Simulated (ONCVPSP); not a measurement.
**Transferability test, ONCV potential for Sn (Z = 50)**

ONCVPSP 4.0.1 input, shortened (lines: element, Z, core and valence counts, functional; n l f; lmax; l rc ep ncon nbas qcut; lloc lpopt rc5 dvloc0; l nproj debl; icmod fcfact rcfact), LDA (Perdew-Zunger), fully relativistic:

```
  Sn 50.00    8    3        3      upf
    1    0    2.00
    2    0    2.00
    2    1    6.00
    3    0    2.00
    3    1    6.00
    3    2   10.00
    4    0    2.00
    4    1    6.00
    4    2   10.00
    5    0    2.00
    5    1    1.50
    2
    0    1.55    0.00    3    6    3.70
    1    2.45    0.00    4    7    4.00
    2    1.45    0.00    4    9   11.60
    4    5    0.95    4.00
    0    2    0.30
    1    2    2.80
    2    2    1.20
    3    3.50    1.15
```

Open shells are filled in proportion to 2j + 1.

In the s channel the program set the typed energies aside and used -0.526, 0.250 Ha.

Energies are relative to the spin-unpolarised reference configuration 4d10 5s2 5p1.5; without spin polarisation the order of configurations can differ from experiment. Not all tests gave a result: 1 of 4 tests not solved or not reliable.

```json
{"valence configuration": "4d10 5s2 5p1", "charge": "+1", "ΔE all-electron (eV)": "4.389", "error AE − PS (meV)": "-0.3"}
{"valence configuration": "4d10 5s2 5p0", "charge": "+2", "ΔE all-electron (eV)": "18.672", "error AE − PS (meV)": "-0.4"}
{"valence configuration": "4d10 5s1 5p0", "charge": "+3", "ΔE all-electron (eV)": "50.121", "error AE − PS (meV)": "+11"}
```

Levels in the configuration 4d10 5s2 5p1:

| level | all-electron (eV) | pseudo (eV) |
| --- | --- | --- |
| 4d j=5/2 | -33.489 | -33.464 |
| 4d j=3/2 | -34.541 | -34.514 |
| 5s j=1/2 | -18.155 | -18.157 |
| 5p j=3/2 | -10.341 | -10.342 |
| 5p j=1/2 | -10.935 | -10.936 |

Note: ghosts flagged at negative energy: s at -121.1 eV, p3/2 at -20.2 eV, p1/2 at -9.0 eV; GHOST(+) flagged for s at 310.8 eV. A true bound ghost makes a file unfit for plane-wave use.

Time and hardware: the ONCVPSP run behind this took 6.2 s of wall time on one thread (processor not recorded).
